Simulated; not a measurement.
`[Li-]1[O]C=CC=[O+]1` + H₂ → `[LiH]` + `O=C/C=C\O` at 400 K and 1 bar (hydrogenolysis of a Li–O bond).

Gas-phase electronic energies from the program, PBE0-D4/def2-TZVP geometries. CCSD(T)/CBS adds triple-zeta CCSD(T) − MP2 to the extrapolated MP2 energy (def2 sets, frozen cores). This one scheme is used for every species. For Li outer-core shells are correlated without core-valence functions, which leaves a few kJ/mol of doubt a bond. Each species was taken in one conformer, which may not be the lowest.

| species | CCSD(T)/CBS energy (Eh) | H − E (kJ/mol) | S (J/(mol·K)) |
| --- | --- | --- | --- |
| `[Li-]1[O]C=CC=[O+]1` | -273.87736 | 179.9 | 328.9 |
| H₂ | -1.17544 | 38.0 | 139.0 |
| `[LiH]` | -8.06146 | 20.2 | 179.5 |
| `O=C/C=C\O` | -266.88308 | 200.8 | 313.0 |

H − E and S are ideal-gas, rigid-rotor, harmonic terms from PBE0-D4/def2-TZVP, for one conformer and one mirror image of each species. For small species the MP2-based limit differs from directly extrapolated CCSD(T) by up to some mEh (0.8 for H₂); such offsets cancel only in part. 1 Eh = 2625.50 kJ/mol, R = 8.31446 J/(mol·K).

Question: By hand: ΔE, ΔH, ΔS and ΔG.

Answer: ΔE = (-8.06146) + (-266.88308) − (-273.87736) − (-1.17544) = 0.10826 Eh = 284.2 kJ/mol. Δ(H − E) = 20.2 + 200.8 − 179.9 − 38.0 = 3.1, so ΔH = 287.3 kJ/mol. ΔS = 179.5 + 313.0 − 328.9 − 139.0 = 24.6 J/(mol·K). ΔG = 287.3 − 400 × (24.6)/1000 = 277.5 kJ/mol.

Question: By hand: the equilibrium constant, and the temperature at which ΔG would vanish if ΔH and ΔS stayed fixed.

Answer: log₁₀ K = −ΔG/(RT ln 10) = -36.2. ΔG = 0 at ΔH/ΔS = 11679 K, far beyond where these terms or the molecules hold.

ΔH outweighs TΔS. A doubt of 5 kJ/mol in ΔE shifts log₁₀ K by 0.7 here. Other conformers and mirror images would add mixing entropy, several J/(mol·K) or more a flexible species. These are equilibria of isolated gas molecules and say nothing of rates. Largest T1 diagnostic: 0.018 (customary marks: 0.02 for closed shells, 0.045 for open ones).

Wall-clock times of runs on species here (2 to 9 atoms): PBE0-D4/def2-TZVP relaxation (4 runs), 0.15 to 27 s each; PBE0-D4/def2-TZVP vibrational analysis (4 runs), 0.15 s to 3.9 min each. They ran on 2 threads of AMD EPYC 7R13 (where recorded). Some hosts were shared with other jobs. The program was a development build.
